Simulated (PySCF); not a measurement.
Structure from NMR data

Molecular formula: C5H10F2OSi. Simulated spectra:

1H NMR (300 MHz, computed): δ 5.82 (m, 1H), 4.47 (m, 1H), 4.36 (m, 1H), 4.32 (m, 1H), 4.07 (m, 1H), 1.68 (m, 1H), 1.44 (d, 3H), 0.61 (m, 1H).

13C{1H} NMR (computed): δ 109.5 (CH), 80.1 (CH), 70.7 (CH), 25.7 (CH3), 10.7 (CH2).

PySCF 2.14.0 with density-fitted response routines calculation with geometry: PBE0-D3(BJ)/def2-SVP and shielding tensors at PBE0/pcSseg-1 (GIAO); one computed conformer, rapidly exchanging positions averaged, no solvent, relativity neglected.

Scale: TMS for 1H (31.27 ppm) and 13C (184.41 ppm) (reference shieldings calculated alike).

Which candidate is it?
A. C[C@@H]1C[SiH2][C@@H](F)[C@H](F)O1
B. FC(F)[SiH]1CCOCC1
C. FC(F)[C@H]1C[SiH2]CCO1
D. C[C@@H]1C[SiH2][C@@H](F)[C@@H](F)O1

## Answers

A. 

The formula gives 1 degree of unsaturation (1 ring in the answer). 5 carbon signals for 5 carbons: no two carbons are equivalent. Carbon types of the structure: 3 × CH, 1 × CH2, 1 × CH3, leaving 2 H on heteroatoms. δC 109.5: sp3 CH bonded to F and O; 2 electronegative neighbours deshield it. δC 80.1: sp3 CH bonded to F and Si; pulled downfield by the heteroatom. δC 70.7: sp3 CH bonded to O; pulled downfield by the heteroatom. δC 10.7: sp3 CH2 bonded to Si; an electropositive neighbour leaves it electron-rich and shielded. δH 4.32: hydrogen on an sp3 CH bonded to F and Si; its carbon carries F, which withdraws density.

The others: C[C@@H]1C[SiH2][C@@H](F)[C@@H](F)O1 has carbons computed at 109.5, 83.8, 64.3, 26.7, 17.0; FC(F)[C@H]1C[SiH2]CCO1 would give 10 signals for carbon-bound and other non-exchanging H, not 8; FC(F)[SiH]1CCOCC1 would give 3 carbon signals, not 5.

Splittings by 19F in the carbon and heteronuclear signals aren't shown, as no couplings were computed. Shifts are as computed. Against solution values, carbons near 30 ppm lie about +2 ppm off and those near 130 ppm about +5 ppm. Of 1211 compounds with measured shifts, 218 miss one by over three times the rms of a fit or turn the order of signals round; such compounds aren't used in these exercises. Multiplicities follow the n + 1 count of equivalent neighbours, as no J values were calculated; m marks all less simple cases, F and P coupling included.

Time and hardware: 4 timed runs behind this (PBE0/pcSseg-1 NMR shielding; inputs of 19 atoms) took 32 to 85 s of wall time each, on one thread of various Arm Neoverse and Intel Xeon processors. The hosts were shared with other jobs.
